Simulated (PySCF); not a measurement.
Below is a simulated gas-phase C 1s photoelectron spectrum of `Cc1cccc(F)c1`.

Every computed line was given a Gaussian of 0.6 eV full width at half maximum and an area set by the number of equivalent atoms; the highest printed point is 100. The calculation used delta-SCF UKS SCAN, pcX-2 on the ionised atom, pcseg-1 elsewhere, spin-free X2C in PySCF 2.14.0.

```json
{"binding energy (eV)": "289.3", "intensity": "0"}
{"binding energy (eV)": "289.4", "intensity": "0"}
{"binding energy (eV)": "289.5", "intensity": "1"}
{"binding energy (eV)": "289.6", "intensity": "3"}
{"binding energy (eV)": "289.7", "intensity": "8"}
{"binding energy (eV)": "289.8", "intensity": "17"}
{"binding energy (eV)": "289.9", "intensity": "31"}
{"binding energy (eV)": "290.0", "intensity": "49"}
{"binding energy (eV)": "290.1", "intensity": "69"}
{"binding energy (eV)": "290.2", "intensity": "87"}
{"binding energy (eV)": "290.3", "intensity": "98"}
{"binding energy (eV)": "290.4", "intensity": "100"}
{"binding energy (eV)": "290.5", "intensity": "94"}
{"binding energy (eV)": "290.6", "intensity": "84"}
{"binding energy (eV)": "290.7", "intensity": "71"}
{"binding energy (eV)": "290.8", "intensity": "59"}
{"binding energy (eV)": "290.9", "intensity": "46"}
{"binding energy (eV)": "291.0", "intensity": "34"}
{"binding energy (eV)": "291.1", "intensity": "23"}
{"binding energy (eV)": "291.2", "intensity": "15"}
{"binding energy (eV)": "291.3", "intensity": "8"}
{"binding energy (eV)": "291.4", "intensity": "4"}
{"binding energy (eV)": "291.5", "intensity": "2"}
{"binding energy (eV)": "291.6", "intensity": "1"}
{"binding energy (eV)": "291.7", "intensity": "0"}
{"binding energy (eV)": "291.8", "intensity": "0"}
{"binding energy (eV)": "291.9", "intensity": "1"}
{"binding energy (eV)": "292.0", "intensity": "2"}
{"binding energy (eV)": "292.1", "intensity": "5"}
{"binding energy (eV)": "292.2", "intensity": "9"}
{"binding energy (eV)": "292.3", "intensity": "15"}
{"binding energy (eV)": "292.4", "intensity": "20"}
{"binding energy (eV)": "292.5", "intensity": "23"}
{"binding energy (eV)": "292.6", "intensity": "23"}
{"binding energy (eV)": "292.7", "intensity": "20"}
{"binding energy (eV)": "292.8", "intensity": "15"}
{"binding energy (eV)": "292.9", "intensity": "9"}
{"binding energy (eV)": "293.0", "intensity": "5"}
{"binding energy (eV)": "293.1", "intensity": "2"}
{"binding energy (eV)": "293.2", "intensity": "1"}
{"binding energy (eV)": "293.3", "intensity": "0"}
{"binding energy (eV)": "293.4", "intensity": "0"}
```

Task: How many maxima does the curve show, and how many computed lines lie under it?

Result: The curve has 2 maxima (at 290.4 and 292.5 eV). Under it lie 7 lines from 7 inequivalent carbon sites. At this width some lines have no maximum of their own.

Task: Decompose the envelope and assign each component. Numbering: `[CH3:1][c:2]1[cH:3][cH:4][cH:5][c:6]([F:7])[cH:8]1`.

Result: 
```tsv
position (eV)	relative area	line	atoms	environment
290.15	1	C 1s	C3	aromatic CH carbon
290.29	1	C 1s	C8	aromatic CH carbon
290.31	1	C 1s	C5	aromatic CH carbon
290.47	1	C 1s	C4	aromatic CH carbon
290.63	1	C 1s	C2	substituted aromatic carbon
290.90	1	C 1s	C1	benzylic-type carbon
292.55	1	C 1s	C6	aromatic C–F carbon
```

The listed C 1s values span 2.40 eV, from C3 (bonded to 2 C (aromatic in the SMILES) and H) to C6 (bonded to F and 2 C (aromatic in the SMILES)). The values 290.29 and 290.31 eV lie too close for their order to be trusted.

No satellites, vibrations or lifetime broadening are included. Spin contamination (⟨S²⟩ against 0.75 for a pure doublet) is marked for C 1s of C6 (0.85), which makes this value less certain. Isolated species at its PBE0-D3(BJ)/def2-SVP geometry, gas phase.

Time: 1.9 min of wall time. Hardware: an Arm Neoverse V1 with one thread (shared host).
